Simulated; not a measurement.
Species: Er I. Configuration: [Xe] 4f(up 6.5, down 5.5) 6s2 (fractional occupations, a model configuration). All-electron calculation, scalar-relativistic Kohn-Sham, PBE, spin-polarised, spherical densities, point nucleus. Program: a radial shooting solver on a logarithmic mesh with Libxc functionals.

Normalised radial functions P(r) = r R(r), r in bohr:

| r | 5s down | 5p up | 6s up |
|---|---|---|---|
| 0.003003 | 0.1089 | 0.0073 | 0.0297 |
| 0.004102 | 0.1304 | 0.0124 | 0.0356 |
| 0.005604 | 0.1504 | 0.0206 | 0.0411 |
| 0.007595 | 0.1636 | 0.0336 | 0.0447 |
| 0.01038 | 0.1627 | 0.0542 | 0.0444 |
| 0.01418 | 0.1366 | 0.0845 | 0.0373 |
| 0.01937 | 0.0744 | 0.1254 | 0.0203 |
| 0.02646 | -0.0276 | 0.1727 | -0.0076 |
| 0.03614 | -0.1526 | 0.2118 | -0.0417 |
| 0.04938 | -0.2492 | 0.2130 | -0.0680 |
| 0.06692 | -0.2373 | 0.1408 | -0.0647 |
| 0.09143 | -0.0567 | -0.0260 | -0.0152 |
| 0.1249 | 0.2306 | -0.2297 | 0.0633 |
| 0.1706 | 0.3778 | -0.3111 | 0.1028 |
| 0.2331 | 0.1339 | -0.1147 | 0.0348 |
| 0.3185 | -0.3652 | 0.2757 | -0.1015 |
| 0.4351 | -0.5389 | 0.4701 | -0.1426 |
| 0.5897 | -0.0515 | 0.1724 | 0.0013 |
| 0.8056 | 0.7092 | -0.4450 | 0.2019 |
| 1.101 | 1.0530 | -0.8871 | 0.2270 |
| 1.503 | 0.8221 | -0.8817 | 0.0081 |
| 2.054 | 0.3913 | -0.5663 | -0.3083 |
| 2.806 | 0.1119 | -0.2431 | -0.5225 |
| 3.834 | 0.0177 | -0.0674 | -0.5402 |
| 5.195 | 0.0014 | -0.0113 | -0.3863 |
| 7.098 | 0.0000 | -0.0009 | -0.1843 |
| 9.697 | 0.0000 | 0.0000 | -0.0554 |
| 13.25 | 0.0000 | 0.0000 | -0.0091 |

5s down: eigenvalue -51.648 eV, 4 radial nodes at r = 0.0246, 0.0976, 0.254, 0.602 bohr, <r> = 1.25 bohr, 90 % of the charge inside 1.82 bohr. 5p up: eigenvalue -26.533 eV, 3 radial nodes at r = 0.0878, 0.257, 0.647 bohr, <r> = 1.49 bohr, 90 % of the charge inside 2.21 bohr. 6s up: eigenvalue -3.845 eV, 5 radial nodes at r = 0.0245, 0.0974, 0.253, 0.589, 1.52 bohr, <r> = 4.01 bohr, 90 % of the charge inside 5.98 bohr.

Run time: the calculation behind this took 0.3 s (wall time) on one thread (processor not recorded).
